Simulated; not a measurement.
All-electron atom: neutral caesium in [Xe] 6s1. Calculated with a radial shooting solver on a logarithmic mesh with Libxc functionals: non-relativistic Kohn-Sham, OLYP, spin-polarised, spherical densities, point nucleus; open shells are filled with parallel spins first (spin-orbit coupling, left out, can overturn this in heavy ions); relativity is left out, which matters for an element this heavy.

Unscreened Slater integrals over Kohn-Sham orbitals (hartree). They are taken over the spin-up orbitals.

| integral | value |
|---|---|
| F0(6s,6s) | 0.15072 |
| F0(6s,5p) | 0.19022 |
| G1(6s,5p) | 0.010133 |
| F0(6s,5s) | 0.19202 |
| G0(6s,5s) | 0.0055248 |
| F0(6s,4d) | 0.19823 |
| G2(6s,4d) | 0.0031216 |
| F0(5p,5p) | 0.43157 |
| F2(5p,5p) | 0.23210 |
| F0(5p,5s) | 0.46034 |
| G1(5p,5s) | 0.31169 |
| F0(5p,4d) | 0.54354 |
| F2(5p,4d) | 0.14573 |
| G1(5p,4d) | 0.040783 |
| G3(5p,4d) | 0.039215 |
| F0(5s,5s) | 0.49695 |
| F0(5s,4d) | 0.61282 |
| G2(5s,4d) | 0.060665 |
| F0(4d,4d) | 1.0871 |
| F2(4d,4d) | 0.55339 |
| F4(4d,4d) | 0.36912 |

The calculation behind this needed 0.3 s of wall time on one thread (processor not recorded).
